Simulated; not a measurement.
Values are calculated unless marked as measured or tabulated.
All-electron atom: Bk2+ in [Rn] 5f9. Level of theory: scalar-relativistic Kohn-Sham, PBE, spin-polarised, spherical densities, finite nucleus; open shells are filled with parallel spins first (spin-orbit coupling, left out, can overturn this in heavy ions); Fermi nuclear charge, rms radius 5.82 fm (estimated from 0.836 A^(1/3) + 0.57 fm) (a radial shooting solver on a logarithmic mesh with Libxc functionals).

Normalised radial functions P(r) = r R(r), r in bohr:

r,6p down,5f up,5f down
0.002247,0.0093,0.0000,0.0000
0.002997,0.0145,0.0000,0.0000
0.00403,0.0227,0.0000,0.0000
0.005418,0.0350,0.0000,0.0000
0.007284,0.0528,0.0001,0.0001
0.009715,0.0766,0.0002,0.0002
0.01306,0.1072,0.0005,0.0005
0.01756,0.1401,0.0013,0.0013
0.02342,0.1639,0.0035,0.0035
0.03149,0.1607,0.0094,0.0092
0.04234,0.1055,0.0236,0.0232
0.05692,-0.0129,0.0552,0.0544
0.07592,-0.1552,0.1158,0.1141
0.1021,-0.2291,0.2209,0.2176
0.1372,-0.1161,0.3617,0.3562
0.1845,0.1559,0.4822,0.4747
0.2461,0.3200,0.4758,0.4681
0.3309,0.1162,0.2415,0.2368
0.4448,-0.3201,-0.2076,-0.2061
0.598,-0.4472,-0.6876,-0.6778
0.7977,-0.0138,-0.9538,-0.9368
1.072,0.6178,-0.9304,-0.9143
1.442,0.9066,-0.7105,-0.7083
1.923,0.7553,-0.4536,-0.4678
2.586,0.4108,-0.2381,-0.2609
3.476,0.1451,-0.1012,-0.1216
4.674,0.0300,-0.0319,-0.0433

6p down: eigenvalue -36.695 eV, 4 radial nodes at r = 0.0554, 0.157, 0.359, 0.803 bohr, <r> = 1.69 bohr, 90 % of the charge inside 2.45 bohr. 5f up: eigenvalue -18.750 eV, 1 radial node at r = 0.393 bohr, <r> = 1.21 bohr, 90 % of the charge inside 1.95 bohr. 5f down: eigenvalue -15.971 eV, 1 radial node at r = 0.392 bohr, <r> = 1.25 bohr, 90 % of the charge inside 2.05 bohr.

Run time: the calculation behind this took 0.58 s of wall time on one thread (processor not recorded).
